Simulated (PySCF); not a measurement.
Order these species by their calculated properties.

Each SMILES stands for a single optimised conformer of the isolated species, non-relativistic unless stated; the electronic structure was computed with PySCF and density fitting.

The conformers computed, where there is a choice (atom-mapped SMILES and torsion angles):
- `[CH3:1][C:2](=[O:3])[c:4]1[n:5][n:6]([CH3:7])[n:8][c:9]1[SiH3:10]`: C1–C2–C4–N5 0°
- `[CH3:1][C:2](=[O:3])[c:4]1[n:5][c:6]([CH3:7])[cH:8][cH:9][p:10]1`: C1–C2–C4–N5 0°
- `[CH:1]#[C:2][CH2:3][C@@H:4]([CH3:5])[Si@@H:6]1[CH2:7][C@@H:8]1[F:9]`: C2–C3–C4–C5 -66°, C3–C4–Si6–C7 126°
- `[CH:1]#[C:2][CH2:3][PH:4][P@:5]([CH3:6])(=[S:7])[C:8]([F:9])([F:10])[F:11]`: C2–C3–P4–P5 81°, C3–P4–P5–C6 162°, P4–P5–C8–F9 -32°
- `[CH:1]#[C:2][CH2:3][C@@H:4]([CH3:5])[Si@@H:6]1[CH2:7][C@H:8]1[F:9]`: C2–C3–C4–C5 -67°, C3–C4–Si6–C7 -110°
- `[CH3:1][O:2][Si@H:3]([CH3:4])[PH2:5]`: C1–O2–Si3–C4 158°, H–P5–Si3–O2 172°, H–P5–Si3–O2 -95°
- `[CH3:1][CH2:2][N:3]([CH3:4])[N:5]([CH3:6])[CH:7]([CH3:8])[CH3:9]`: C1–C2–N3–C4 -170°, C2–N3–N5–C6 83°, N3–N5–C7–C8 168°
- `[CH3:1][CH:2]([CH3:3])[CH2:4][PH-:5]`: C1–C2–C4–P5 -62°, H–P5–C4–C2 -61°

The conformers of `N#CC[C@@H]1[SiH2][SiH2][SiH2]C1=O`, `C=C[Si@@H]1CC=C(CF)C1` and `COCCOCC(F)(F)F` aren't listed.

(1) Rank by dipole moment, highest first (PBE0/pcSseg-1 at GFN2-xTB geometries).
A. `CO[Si@H](C)P`
B. `CC(=O)C1=NN(C)N=C1[SiH3]`
C. `C#CCP[P@](C)(=S)C(F)(F)F`
D. `F[C@H]1C[Si@H]1[C@@H](CC#C)C`
E. `CC(=O)c1nc(C)ccp1`
F. `C#CC[C@@H](C)[Si@@H]1C[C@H]1F`

(2) Give the two extremes of that set in atomic units.

(3) Rank by smallest rotational constant, lowest first (GFN2-xTB).
A. `C#CC[C@@H](C)[Si@@H]1C[C@H]1F`
B. `CC(C)C[PH-]`
C. `CP(C)(C)=S`
D. `C#CC[C@@H](C)[Si@@H]1C[C@@H]1F`
E. `CO[Si@H](C)P`
F. `CN(N(C)C(C)C)CC`
G. `c1([SiH3])c(nn(C)n1)C(C)=O`

(4) Rank by HOMO–LUMO gap, highest first (PBE0/pcSseg-1 at GFN2-xTB geometries).
A. `[C@H]([Si@H]1[C@H](F)C1)(CC#C)C`
B. `C=C[Si@@H]1CC=C(CF)C1`
C. `CC(=O)c1nn(C)nc1[SiH3]`
D. `P(C)(C)(=S)C`
E. `N#CC[C@@H]1[SiH2][SiH2][SiH2]C1=O`

(5) Give the two extremes of that set in kcal/mol.

(6) Rank by HOMO energy, highest first (PBE0/pcSseg-1 at GFN2-xTB geometries).
A. `C=C[Si@@H]1CC=C(CF)C1`
B. `CC(=O)C1=NN(C)N=C1[SiH3]`
C. `COCCOCC(F)(F)F`
D. `CCN(C)N(C)C(C)C`
E. `CO[Si@H](C)P`
F. `CP(C)(=S)C`
G. `C#CCP[P@](C)(=S)C(F)(F)F`
H. `C#CC[C@@H](C)[Si@@H]1C[C@@H]1F`

(7) By how much do the two ends of that ranking differ?

Answers

(1) E (4.42 D), B (3.90 D), C (3.34 D), F (2.63 D), D (1.74 D), A (0.85 D).

(2) `CO[Si@H](C)P`: 0.33 au; `CC(=O)c1nc(C)ccp1`: 1.74 au.

(3) G (0.626 GHz), A (0.705 GHz), D (0.783 GHz), F (1.091 GHz), E (1.556 GHz), B (1.786 GHz), C (2.322 GHz).

(4) D (7.18 eV), A (7.03 eV), B (6.53 eV), C (6.07 eV), E (5.35 eV).

(5) `N#CC[C@@H]1[SiH2][SiH2][SiH2]C1=O`: 123 kcal/mol; `CP(C)(C)=S`: 166 kcal/mol.

(6) D (-6.09 eV), F (-6.32 eV), H (-6.73 eV), A (-6.95 eV), G (-7.06 eV), E (-7.23 eV), C (-7.55 eV), B (-7.68 eV).

(7) By 1.59 eV, between `CCN(C)N(C)C(C)C` and `CC(=O)c1nn(C)nc1[SiH3]`.

Timing: 12 timed runs behind this (PBE0/pcSseg-1 NMR shielding; inputs of 14 to 27 atoms) needed 11 s to 3 min of wall time each (median 53 s), on one thread of various Arm Neoverse and Intel Xeon processors (where recorded). Some hosts were shared with other jobs, which can slow a run.
